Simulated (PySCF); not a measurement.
Geometries of 2 isomers of C3H7NSi2, from PBE0-D3(BJ)/def2-SVP geometry optimisation, gas phase (PySCF). One conformer each, no zero-point energy, no frequencies.

Task: Which is lower in electronic energy at this level?
A.
```xyz
13
angstrom
N     -2.330    1.000   -0.754
C     -2.642    0.142    0.129
Si    -1.421   -0.902    1.148
C      0.249   -0.441    0.543
C      1.324   -0.087    0.075
Si     2.944    0.436   -0.623
H     -1.306    1.056   -0.855
H     -3.724   -0.003    0.320
H     -1.548   -0.592    2.603
H     -1.659   -2.361    0.943
H      3.775    1.033    0.461
H      2.706    1.447   -1.693
H      3.635   -0.752   -1.198
```
B.
```xyz
13
angstrom
N     -2.373    2.381    0.062
C     -1.564    1.548    0.070
C     -0.606    0.485    0.081
Si    -1.324   -1.279    0.123
C      0.716    0.774    0.061
Si     2.124   -0.475    0.051
H     -0.521   -2.099    1.077
H     -1.253   -1.885   -1.238
H     -2.740   -1.198    0.576
H      0.997    1.837    0.046
H      2.545   -0.784    1.451
H      1.686   -1.733   -0.622
H      3.275    0.121   -0.687
```

Result: B. That is `N#C/C([SiH3])=C/[SiH3]`, 19.7 kcal/mol below the other.

| SMILES | atoms numbered as above | E (Eh) | relative (kcal/mol) | relative (kJ/mol) | dipole (D) |
| --- | --- | --- | --- | --- | --- |
| N#C/C([SiH3])=C/[SiH3] | [N:1]#[C:2]/[C:3]([SiH3:4])=[CH:5]/[SiH3:6] | -751.45550 | 0.0 | 0.0 | 3.64 |
| [H]/N=C\[SiH2]C#C[SiH3] | [H]/[N:1]=[CH:2]\[SiH2:3][C:4]#[C:5][SiH3:6] | -751.42417 | 19.7 | 82.3 | 1.68 |

As drawn, the lower has a C≡N group and a C=C bond outside aromatic rings, which the higher lacks; the higher has a C≡C bond, a C=N bond and an N–H bond, which the lower lacks.

Two timed runs behind this (PBE0-D3(BJ)/def2-SVP geometry optimisation; inputs of 13 atoms) took 39 s of wall time each, on one thread of Arm Neoverse V2 or Intel Xeon 6975P-C. The hosts were shared, so the times are rough.
